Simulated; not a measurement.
Basis-set extrapolation for `BN[SiH2]C` (PBE0-D4/def2-TZVP geometry, frozen core, the Gaussian-basis code of the program). Multiplicity 1, RHF reference.

|  | cc-pV(T+d)Z | cc-pV(Q+d)Z |
| --- | --- | --- |
| HF | -410.722784 | -410.734930 |
| MP2 correlation | -0.622365 | -0.664019 |
| CCSD(T) correlation | -0.697418 | -0.733978 |

Energies in hartree. Use E(X) = E(∞) + A·exp(−5.46·√X) for Hartree–Fock and E(X) = E(∞) + B·X^(−3.05) for correlation, with X = 3 and 4.

Question: What is the CCSD(T) energy at the basis-set limit?

Answer: HF limit: -410.734930 + (-0.012146) × 0.30130 = -410.73859. Correlation limit: -0.733978 + (-0.036560) × 0.71189 = -0.76000. Total: -411.49859 hartree, 205.8 kJ/mol below CCSD(T)/cc-pV(T+d)Z.

Wall time of a run on this molecule: PBE0-D4/def2-TZVP vibrational analysis, 3.8 min. It ran on 2 threads (processor not recorded). Development build of the program.
